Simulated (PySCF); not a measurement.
Here is a job for PySCF.
```python
from pyscf import gto, scf, dft

mol = gto.Mole()
mol.atom = '''
    O    -1.073710   -0.429261   -0.004282
    C    -0.046169    0.187518    0.001412
    O     1.150280    0.118270    0.001940
    H    -0.335546    1.362823    0.010264
'''
mol.basis = '6-31g*'
mol.charge = 0
mol.spin = 1
mol.verbose = 5
mol.build()

mf = dft.UKS(mol)
mf.xc = 'blyp'
mf.disp = 'd3bj'
mf.kernel()
```

What HOMO energy does BLYP-D3BJ/6-31G* in PySCF give?

-7.29 eV

Give the nuclear repulsion energy at the level BLYP-D3BJ/6-31G*.

64.1669 Eh

What dipole moment does BLYP-D3BJ/6-31G* give?

1.35 D

Give the Mulliken (on the basis functions themselves) charges in atom order at the level BLYP-D3BJ/6-31G*.

O1 -0.25, C2 0.32, O3 -0.25, H4 0.18

These values belong to the state on which the SCF converged, which isn't shown to be the lowest.
